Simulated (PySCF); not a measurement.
Bonds: Sn1-N2, Sn1-F8, Sn1-N9, Sn1-F15, Sn1-F16, Sn1-F17, N2-C3, C3-C4, N9-C10, C10-C11. C4 carries H5, H6, H7; C11 carries H12, H13, H14.

Geometry: PBE0-D3(BJ)/def2-SVP; GIAO absolute shieldings from PySCF, gas phase, scalar relativity only through the core potential, averaged over equivalent atoms.

At PBE0/pcSseg-1 (def2-TZVP on Sn) (250 basis functions, 2.8 min wall time on 1 thread of an AMD EPYC, shared host):
| atoms | σ (ppm) |
| --- | --- |
| N2/N9 | 7.8 |
| C3/C10 | 56.8 |
| C4/C11 | 182.9 |
| H5/H6/H7/H12/H13/H14 | 29.11 |
| F16/F17 | 274.3 |
| F8/F15 | 312.7 |

Q: Predict the values at wB97X-D/pcSseg-1 (def2-TZVP on Sn) on the same geometry.

A: 
```
               atoms  σ at wB97X-D/pcSseg-1 (def2-TZVP on Sn)  change
               N2/N9                                      7.7    -0.1
              C3/C10                                     55.7    -1.1
              C4/C11                                    182.4    -0.5
H5/H6/H7/H12/H13/H14                                    29.24   +0.13
             F16/F17                                    285.3   +11.0
              F8/F15                                    321.5    +8.8
```

The largest change is at F16/F17 (fluorine bonded to Sn). Cost: 250 basis functions, 2.5 min wall time on 1 thread of an AMD EPYC, shared host.

Sn is described by an effective core potential, so it has no shielding of its own here; spin–orbit effects on the atoms bonded to it, which can be large, are absent, and the values of these neighbours are rough.
